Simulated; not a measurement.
Reactions of `C[Si](Cl)(Cl)[GeH3]`.

Calculated with an electronic-structure code (gas phase, PBE0-D4/def2-TZVP geometries, no zero-point term in ΔE). CCSD(T)/CBS adds triple-zeta CCSD(T) − MP2 to the extrapolated MP2 energy (def2 sets, frozen cores). This one scheme is used for every species, atoms too. For atomizations the MP2-based limit and the directly extrapolated one differ by several kJ/mol either way, and by 10 to 25 for some Ge, Se and Sn compounds, so smaller differences from it don't rank the levels. Open shells (•) are unrestricted, without spin–orbit coupling. Spin–orbit coupling would lower the free atoms: a little for C, Cl, Si; clearly for Ge. def2 core potentials past Kr. Bonds to Ge, I are less sure, by a few kJ/mol each and by 10 to 20 or more in all where they break to atoms, as the def2 sets lack core-valence functions. Scalar relativity is left out up to krypton. Each species was taken in one conformer, which may not be the lowest.

```csv
reaction,CCSD(T)/def2-SVP (eV)
`C[Si](Cl)(Cl)[GeH3]` + H₂ → `C[SiH](Cl)[GeH3]` + HCl,0.72
`C[Si](Cl)(Cl)[GeH3]` + `NCS` → `NC[S][GeH3]` + `C[SiH](Cl)Cl`,-0.49
`C[Si](Cl)(Cl)[GeH3]` + `[CH3][GeH3]` → `[GeH3][CH2][GeH3]` + `C[SiH](Cl)Cl`,0.23
`C[Si](Cl)(Cl)[GeH3]` + HI → `C[Si](Cl)(Cl)I` + GeH₄,-0.66
`C[Si](Cl)(Cl)[GeH3]` + `BNC` → `B[N](C)[GeH3]` + `C[SiH](Cl)Cl`,0.13
`C[Si](Cl)(Cl)[GeH3]` → `[CH2]` (triplet) + `Cl[SiH](Cl)[GeH3]`,4.81
`C[Si](Cl)(Cl)[GeH3]` → C• + 2 Cl• + Ge• + 6 H• + Si•,34.38
`C[Si](Cl)(Cl)[GeH3]` + `ClC1=CB1` → `Cl[Si](Cl)(Cl)[GeH3]` + `CC1=CB1`,-1.24
`C[Si](Cl)(Cl)[GeH3]` + NH₃ → `C[Si](N)(Cl)Cl` + GeH₄,-0.60
`C[Si](Cl)(Cl)[GeH3]` + `F[Si](F)(Cl)I` → `C[Si](Cl)(Cl)I` + `F[Si](F)(Cl)[GeH3]`,-0.09
```

Question: Give the CCSD(T)/CBS values in the same order. (Best estimate.)

Answer: The calculation gave: 0.88, -0.41, 0.25, -0.74, 0.17, 5.10, 36.98, -1.20, -0.52, -0.08 eV.

Largest T1 diagnostic: 0.013, for `B[N](C)[GeH3]`.

Wall times of runs on species here (2 to 12 atoms): CCSD(T)/def2-SVP single point (23 runs), 0.1 to 13 s each on 2 to 4 threads; PBE0-D4/def2-TZVP relaxation (23 runs), 0.15 to 41 s each on 2 to 4 threads, plus one NVIDIA H100 GPU for one of the runs; PBE0-D4/def2-TZVP vibrational analysis (23 runs), 0.15 s to 4.3 min each on 2 to 4 threads, plus one NVIDIA H100 GPU for one of the runs. They ran on various AMD EPYC, Arm Neoverse and Intel Xeon processors (where recorded). Some hosts and some GPUs were shared, so the times are rough. The program was a development build.
